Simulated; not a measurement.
Values are calculated unless marked as measured or tabulated.
Lr17+, 86 electrons, occupied as [Hg] 5f6.

Level of theory: scalar-relativistic Kohn-Sham, SCAN, spin-polarised, spherical densities, finite nucleus; open shells are filled with parallel spins first (spin-orbit coupling, left out, can overturn this in heavy ions); meta-GGA in the generalised Kohn-Sham scheme; Fermi nuclear charge, rms radius 5.95 fm (estimated from 0.836 A^(1/3) + 0.57 fm) (a radial shooting solver on a logarithmic mesh with Libxc functionals).

Energy parts (hartree):
| part | energy |
|---|---|
| total | -37406.0474 |
| kinetic | 46526.6641 |
| electron-nucleus | -95885.4871 |
| Hartree | 12521.8135 |
| exchange-correlation | -569.0379 |

Orbitals (lengths in bohr, moments of r in powers of bohr; r(90%) holds 90 % of the orbital's charge):
[
 {"orbital": "1s up", "occ.": "1", "eigenvalue (hartree)": "-5669.056", "r(90%)": "0.0215", "<r>": "0.01142", "<r^2>": "0.0001868"},
 {"orbital": "1s down", "occ.": "1", "eigenvalue (hartree)": "-5669.056", "r(90%)": "0.0215", "<r>": "0.01142", "<r^2>": "0.0001868"},
 {"orbital": "2s up", "occ.": "1", "eigenvalue (hartree)": "-1121.452", "r(90%)": "0.0753", "<r>": "0.04788", "<r^2>": "0.002745"},
 {"orbital": "2s down", "occ.": "1", "eigenvalue (hartree)": "-1121.448", "r(90%)": "0.0753", "<r>": "0.04788", "<r^2>": "0.002745"},
 {"orbital": "2p up", "occ.": "3", "eigenvalue (hartree)": "-890.8160", "r(90%)": "0.0761", "<r>": "0.04633", "<r^2>": "0.002640"},
 {"orbital": "2p down", "occ.": "3", "eigenvalue (hartree)": "-890.8120", "r(90%)": "0.0761", "<r>": "0.04633", "<r^2>": "0.002640"},
 {"orbital": "3s up", "occ.": "1", "eigenvalue (hartree)": "-303.4852", "r(90%)": "0.183", "<r>": "0.1240", "<r^2>": "0.01765"},
 {"orbital": "3s down", "occ.": "1", "eigenvalue (hartree)": "-303.4397", "r(90%)": "0.183", "<r>": "0.1240", "<r^2>": "0.01765"},
 {"orbital": "3p up", "occ.": "3", "eigenvalue (hartree)": "-240.8673", "r(90%)": "0.196", "<r>": "0.1311", "<r^2>": "0.01998"},
 {"orbital": "3p down", "occ.": "3", "eigenvalue (hartree)": "-240.8130", "r(90%)": "0.196", "<r>": "0.1311", "<r^2>": "0.01998"},
 {"orbital": "3d up", "occ.": "5", "eigenvalue (hartree)": "-195.7192", "r(90%)": "0.186", "<r>": "0.1202", "<r^2>": "0.01687"},
 {"orbital": "3d down", "occ.": "5", "eigenvalue (hartree)": "-195.6684", "r(90%)": "0.186", "<r>": "0.1202", "<r^2>": "0.01686"},
 {"orbital": "4s up", "occ.": "1", "eigenvalue (hartree)": "-92.08145", "r(90%)": "0.379", "<r>": "0.2655", "<r^2>": "0.07951"},
 {"orbital": "4s down", "occ.": "1", "eigenvalue (hartree)": "-92.04567", "r(90%)": "0.379", "<r>": "0.2655", "<r^2>": "0.07953"},
 {"orbital": "4p up", "occ.": "3", "eigenvalue (hartree)": "-71.65446", "r(90%)": "0.419", "<r>": "0.2910", "<r^2>": "0.09612"},
 {"orbital": "4p down", "occ.": "3", "eigenvalue (hartree)": "-71.62292", "r(90%)": "0.419", "<r>": "0.2910", "<r^2>": "0.09609"},
 {"orbital": "4d up", "occ.": "5", "eigenvalue (hartree)": "-54.35546", "r(90%)": "0.443", "<r>": "0.3006", "<r^2>": "0.1038"},
 {"orbital": "4d down", "occ.": "5", "eigenvalue (hartree)": "-54.31450", "r(90%)": "0.442", "<r>": "0.3004", "<r^2>": "0.1037"},
 {"orbital": "4f up", "occ.": "7", "eigenvalue (hartree)": "-37.29653", "r(90%)": "0.441", "<r>": "0.2888", "<r^2>": "0.09656"},
 {"orbital": "4f down", "occ.": "7", "eigenvalue (hartree)": "-37.22949", "r(90%)": "0.441", "<r>": "0.2887", "<r^2>": "0.09641"},
 {"orbital": "5s up", "occ.": "1", "eigenvalue (hartree)": "-31.38587", "r(90%)": "0.748", "<r>": "0.5326", "<r^2>": "0.3165"},
 {"orbital": "5s down", "occ.": "1", "eigenvalue (hartree)": "-31.18755", "r(90%)": "0.746", "<r>": "0.5310", "<r^2>": "0.3147"},
 {"orbital": "5p up", "occ.": "3", "eigenvalue (hartree)": "-24.69861", "r(90%)": "0.846", "<r>": "0.6000", "<r^2>": "0.4027"},
 {"orbital": "5p down", "occ.": "3", "eigenvalue (hartree)": "-24.45175", "r(90%)": "0.844", "<r>": "0.5983", "<r^2>": "0.4007"},
 {"orbital": "5d up", "occ.": "5", "eigenvalue (hartree)": "-18.47168", "r(90%)": "0.959", "<r>": "0.6707", "<r^2>": "0.5068"},
 {"orbital": "5d down", "occ.": "5", "eigenvalue (hartree)": "-18.19490", "r(90%)": "0.960", "<r>": "0.6697", "<r^2>": "0.5059"},
 {"orbital": "5f up", "occ.": "6", "eigenvalue (hartree)": "-12.45868", "r(90%)": "1.14", "<r>": "0.7784", "<r^2>": "0.6908"},
 {"orbital": "6s up", "occ.": "1", "eigenvalue (hartree)": "-13.74443", "r(90%)": "1.40", "<r>": "1.009", "<r^2>": "1.127"},
 {"orbital": "6s down", "occ.": "1", "eigenvalue (hartree)": "-13.54213", "r(90%)": "1.40", "<r>": "1.015", "<r^2>": "1.140"}
]

The highest occupied level is 5f up at -339.02 eV. The spin density at the nucleus is -52.7 e/bohr^3 (1s 0.6, 2s -16.1, 3s -66.6, 4s 66.4, 5s -223.0, 6s 186.0). Summed over all electrons, <r^2> = 17.98 bohr^2, which gives a Langevin (diamagnetic) susceptibility term of -14.2 x 10^-6 cm^3/mol. For comparison, the ionisation energy in NIST's Atomic Spectra Database is 374 eV (theoretical). In exact Kohn-Sham theory the highest level is minus the ionisation energy, but local and semilocal functionals leave it too shallow, through self-interaction and a potential that decays too fast; potentials with the right tail come closer. The density falls to 0.001 e/bohr^3 at r = 2.01 bohr. Spin moment in Bohr magnetons: 6. The electron density at the nucleus is 1.782e+07 e/bohr^3 (large components only).

Empty levels of this run are not shown, since the potential may be unsettled where no density lies.

Run time: the run behind this took 0.3 s (wall time) on one thread (processor not recorded).
